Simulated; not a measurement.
A set of 12 reactions (ligand exchange), with CCSD(T)/CBS values in kJ/mol:

```json
{"reaction": "`[OH][Mg][N]([SiH3])[SiH3]` + CH₃SH → `C[S][Mg][OH]` + `[SiH3]N[SiH3]`", "ΔE": "-14.0"}
{"reaction": "`BC(C)CO` + `[NH2][AlH2]` → `B[NH][AlH2]` + `CCCO`", "ΔE": "-125.6"}
{"reaction": "`[SiH3]BN[SiH3]` + `O[AsH2]` → `[SiH3]O[AsH2]` + `BN[SiH3]`", "ΔE": "-113.3"}
{"reaction": "`[SiH3]N1CSC1` + `O[SiH2][AlH2]` → `[AlH2][SiH2]O[SiH3]` + `C1NCS1`", "ΔE": "-58.6"}
{"reaction": "`F[SiH](Cl)O[SiH3]` + `[OH][GeH3]` → `F[SiH](Cl)[O][GeH3]` + `O[SiH3]`", "ΔE": "-4.1"}
{"reaction": "`[F][GeH2][Br]` + CH₃NH₂ → `C[NH][GeH2][F]` + HBr", "ΔE": "55.8"}
{"reaction": "`O[SiH](F)[SiH3]` + CH₃OH → `CO[SiH](O)[SiH3]` + H–F", "ΔE": "37.2"}
{"reaction": "`[OH][GeH]([SiH3])[SH]` + `[NH2][In]([OH])[SH]` → `[NH2][In]([SH])[O][SiH3]` + `[OH][GeH2][SH]`", "ΔE": "-88.9"}
{"reaction": "`FC[SiH]1CC1` + H₂S → `S[SiH]1CC1` + `CF`", "ΔE": "-79.8"}
{"reaction": "`[SiH3]C[SiH2][SeH]` + `N[SiH3]` → `[SiH3]N[SiH2][SeH]` + `C[SiH3]`", "ΔE": "-58.8"}
{"reaction": "`C=NB(F)[SiH3]` + `[SiH3]S[SiH2]S` → `[SiH3]S[SiH2]S[SiH3]` + `C=NBF`", "ΔE": "-87.0"}
{"reaction": "`O[C](F)(F)[GeH3]` + `C=N` → `C=[N][GeH3]` + `OC(F)F`", "ΔE": "-49.1"}
```

Isolated molecules relaxed with PBE0-D4/def2-TZVP; ΔE leaves out vibrations. CBS: MP2 limit from def2 TZ/QZ plus the TZ coupled-cluster correction, frozen cores. This one scheme is used for every species. Functionals use def2-TZVPP. B3LYP here is the variant with VWN-RPA as its local correlation; programs differ in this. def2 core potentials past Kr. For As, Br, Ge, In, Mg, Se outer-core shells are correlated without core-valence functions, which leaves a few kJ/mol of doubt a bond. Scalar relativity is left out up to krypton. One conformer a species, not always the lowest. Close contacts that the SMILES don't draw, and that count in the energies: O···B 1.76 Å in `BC(C)CO`.

Q: Give the mean, mean absolute and largest difference (level minus CCSD(T)/CBS, kJ/mol) for: PBE-D4, PBE0-D4, B3LYP-D4, ωB97X-V, ωB97M-V, PBE, r2SCAN, PBE0, B3LYP, MP2/def2-TZVPP, CCSD/def2-TZVPP, CCSD(T)/def2-TZVPP, MP2/def2-QZVPP, MP2/CBS(def2). (An estimate is asked.)

A: The calculation gave: 
| level | mean | mean absolute | largest |
| --- | --- | --- | --- |
| PBE-D4 | 7.9 | 9.3 | 26.0 |
| PBE0-D4 | 4.3 | 6.0 | 16.3 |
| B3LYP-D4 | 0.2 | 3.2 | -7.3 |
| ωB97X-V | 1.3 | 2.5 | -7.2 |
| ωB97M-V | 0.9 | 2.6 | -7.2 |
| PBE | 8.2 | 10.0 | 25.1 |
| r2SCAN | 2.8 | 4.0 | 8.6 |
| PBE0 | 4.5 | 6.6 | 14.7 |
| B3LYP | 0.7 | 6.5 | 14.4 |
| MP2/def2-TZVPP | -3.0 | 4.0 | -9.5 |
| CCSD/def2-TZVPP | -1.1 | 2.7 | -5.3 |
| CCSD(T)/def2-TZVPP | 0.0 | 1.4 | 4.5 |
| MP2/def2-QZVPP | -3.1 | 3.9 | -10.1 |
| MP2/CBS(def2) | -3.0 | 3.9 | -12.0 |

The largest T1 diagnostic in the set is 0.015, for `[NH2][In]([OH])[SH]` (customary mark 0.02).

CCSD(T)/CBS is a level of theory with its own doubt, and the functionals carry their triple-zeta basis error, so these figures describe this set and don't rank the functionals.

Wall times of runs on species here (2 to 14 atoms): PBE-D4/def2-TZVPP single point (48 runs), 0.2 to 10 s each on 2 to 4 threads, plus one NVIDIA H100 GPU for one of the runs; B3LYP-D4/def2-TZVPP single point (48 runs), 0.25 to 21 s each on 2 to 4 threads, plus one NVIDIA H100 GPU for one of the runs; wB97X-V/def2-TZVPP single point (48 runs), 0.4 to 33 s each on 2 to 4 threads, plus one NVIDIA H100 GPU for one of the runs; CCSD(T)/def2-QZVPP single point (11 runs), 0.75 to 87 s each on 2 to 4 threads, plus one NVIDIA H100 GPU for one of the runs; PBE0-D4/def2-TZVP relaxation (48 runs), 0.6 s to 7.6 min each on 2 to 4 threads, plus one NVIDIA H100 GPU for 2 of the runs; PBE0-D4/def2-TZVP vibrational analysis (36 runs), 1.2 s to 5 min each on 2 to 4 threads. They ran on various AMD EPYC, Arm Neoverse and Intel Xeon processors (where recorded). Some hosts and some GPUs were shared with other jobs. The program was a development build.
